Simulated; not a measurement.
Born–Oppenheimer molecular dynamics of BBrFH₃ (6 atoms, charge 0, multiplicity 1). It starts at the highest image of a converged band, a first-order saddle point between two minima.

Method: RKS PBE-D4/def2-SVP.

```json
{
 "ensemble": "NVE (velocity Verlet)",
 "time step": "0.5 fs",
 "steps asked": "200",
 "starting velocities drawn for": "100 K",
 "seed": "5598"
}
```

Frames 2.5 fs apart, positions in Å, forces in eV/Å.

Velocities at 50.0 fs (Å/ps):

```
B 0.22 -7.02 -2.82
F 0.06 4.54 3.86
H -0.58 -13.75 1.02
H -3.40 -5.82 1.22
Br 0.07 0.05 -0.83
H -4.86 5.36 21.35
```

```xyz
6
Properties=species:S:1:pos:R:3:forces:R:3 time_fs=50.0 energy_less_start_eV=-0.057 T=210
B 0.027 -0.447 -0.045 -0.19 0.30 -0.03
F -0.005 0.219 1.653 0.19 0.38 0.17
H 1.076 -0.085 -0.517 0.02 0.25 0.06
H -1.069 -0.090 -0.398 -0.01 0.13 -0.16
Br 0.083 -2.298 0.556 0.05 -1.04 0.16
H 0.145 -0.631 2.088 -0.07 -0.02 -0.21
6
Properties=species:S:1:pos:R:3:forces:R:3 time_fs=52.5 energy_less_start_eV=-0.037 T=172
B 0.026 -0.464 -0.052 -0.41 0.41 0.00
F -0.005 0.230 1.663 0.23 -0.02 0.37
H 1.076 -0.110 -0.514 0.12 0.34 -0.02
H -1.076 -0.101 -0.399 0.14 0.11 -0.12
Br 0.084 -2.299 0.554 0.04 -1.20 0.25
H 0.130 -0.613 2.132 -0.11 0.35 -0.47
6
Properties=species:S:1:pos:R:3:forces:R:3 time_fs=55.0 energy_less_start_eV=-0.035 T=168
B 0.024 -0.478 -0.059 -0.25 0.56 -0.12
F -0.004 0.242 1.674 0.11 0.53 0.04
H 1.083 -0.116 -0.511 -0.02 0.30 0.03
H -1.076 -0.105 -0.408 0.15 0.10 -0.09
Br 0.084 -2.300 0.552 0.02 -1.28 0.27
H 0.109 -0.578 2.150 -0.01 -0.20 -0.13
6
Properties=species:S:1:pos:R:3:forces:R:3 time_fs=57.5 energy_less_start_eV=-0.036 T=169
B 0.020 -0.489 -0.067 0.13 0.71 -0.21
F -0.002 0.256 1.685 0.03 0.86 -0.20
H 1.088 -0.105 -0.506 -0.21 0.18 0.10
H -1.067 -0.103 -0.422 0.02 0.10 -0.09
Br 0.084 -2.302 0.550 0.00 -1.28 0.28
H 0.087 -0.555 2.161 0.04 -0.57 0.12
6
Properties=species:S:1:pos:R:3:forces:R:3 time_fs=60.0 energy_less_start_eV=-0.048 T=192
B 0.017 -0.496 -0.076 0.26 0.83 -0.15
F -0.001 0.271 1.696 0.06 0.05 0.17
H 1.082 -0.083 -0.497 -0.18 0.08 0.08
H -1.057 -0.096 -0.442 -0.10 0.06 -0.07
Br 0.084 -2.305 0.549 -0.01 -1.19 0.28
H 0.067 -0.559 2.174 -0.03 0.16 -0.30
6
Properties=species:S:1:pos:R:3:forces:R:3 time_fs=62.5 energy_less_start_eV=-0.057 T=210
B 0.015 -0.499 -0.086 0.04 0.83 -0.06
F 0.001 0.288 1.707 0.03 -0.22 0.22
H 1.065 -0.055 -0.482 0.06 0.06 -0.01
H -1.053 -0.086 -0.465 -0.08 -0.03 0.00
Br 0.084 -2.309 0.548 -0.01 -1.00 0.23
H 0.046 -0.557 2.172 -0.02 0.36 -0.38
6
Properties=species:S:1:pos:R:3:forces:R:3 time_fs=65.0 energy_less_start_eV=-0.066 T=227
B 0.014 -0.497 -0.096 -0.18 0.72 -0.03
F 0.003 0.303 1.719 -0.04 0.46 -0.21
H 1.052 -0.025 -0.469 0.23 0.03 -0.06
H -1.054 -0.077 -0.488 -0.01 -0.12 0.08
Br 0.085 -2.314 0.547 -0.02 -0.72 0.14
H 0.023 -0.538 2.150 0.01 -0.37 0.08
6
Properties=species:S:1:pos:R:3:forces:R:3 time_fs=67.5 energy_less_start_eV=-0.072 T=238
B 0.012 -0.491 -0.106 -0.05 0.63 0.01
F 0.005 0.320 1.730 -0.07 0.36 -0.23
H 1.051 0.008 -0.458 0.13 -0.09 -0.04
H -1.055 -0.076 -0.507 -0.01 -0.14 0.10
Br 0.085 -2.319 0.546 -0.02 -0.42 0.06
H 0.001 -0.537 2.130 0.01 -0.34 0.10
6
Properties=species:S:1:pos:R:3:forces:R:3 time_fs=70.0 energy_less_start_eV=-0.071 T=237
B 0.009 -0.481 -0.117 0.25 0.50 0.11
F 0.007 0.338 1.741 -0.11 -0.52 0.06
H 1.058 0.035 -0.450 -0.07 -0.22 0.00
H -1.057 -0.082 -0.520 -0.09 -0.10 0.07
Br 0.085 -2.325 0.545 -0.02 -0.11 0.00
H -0.020 -0.552 2.114 0.04 0.45 -0.24
6
Properties=species:S:1:pos:R:3:forces:R:3 time_fs=72.5 energy_less_start_eV=-0.069 T=233
B 0.008 -0.469 -0.126 0.32 0.19 0.22
F 0.008 0.355 1.752 -0.14 -0.40 -0.08
H 1.060 0.050 -0.442 -0.10 -0.22 -0.02
H -1.065 -0.095 -0.529 -0.11 -0.04 0.05
Br 0.085 -2.330 0.544 -0.01 0.19 -0.06
H -0.039 -0.545 2.087 0.05 0.27 -0.11
6
Properties=species:S:1:pos:R:3:forces:R:3 time_fs=75.0 energy_less_start_eV=-0.057 T=210
B 0.008 -0.456 -0.134 0.04 -0.21 0.31
F 0.009 0.370 1.762 -0.10 0.33 -0.39
H 1.058 0.052 -0.435 0.07 -0.09 -0.09
H -1.078 -0.109 -0.534 0.00 0.01 0.07
Br 0.085 -2.336 0.543 -0.01 0.45 -0.13
H -0.055 -0.525 2.053 0.01 -0.49 0.22
6
Properties=species:S:1:pos:R:3:forces:R:3 time_fs=77.5 energy_less_start_eV=-0.041 T=180
B 0.009 -0.444 -0.141 -0.20 -0.51 0.40
F 0.009 0.386 1.771 -0.14 -0.14 -0.30
H 1.060 0.049 -0.435 0.18 0.02 -0.15
H -1.092 -0.124 -0.535 0.12 0.05 0.09
Br 0.085 -2.341 0.542 -0.01 0.66 -0.15
H -0.070 -0.528 2.031 0.05 -0.08 0.11
```

Of the whole run (100 fs, mean temperature of the second half 165 K): The conserved energy stayed within 0.022 meV per atom of its start (net change 0.0057 meV per atom), so the integration is sound. The kinetic energy rose, since the run started high on the potential surface and went downhill. It ends in pieces (BBrH2 + FH), so much of that is their flight and rotation, not heat. A run of 0.1 ps of so small a system gives no equilibrium averages. The orbitals stay closed-shell, which can raise the energy where a bond breaks towards radicals; this wasn't checked here.

Time of the run: 4.4 min on 1 thread of Arm Neoverse V2, on a shared host, peak memory 0.15 GiB.
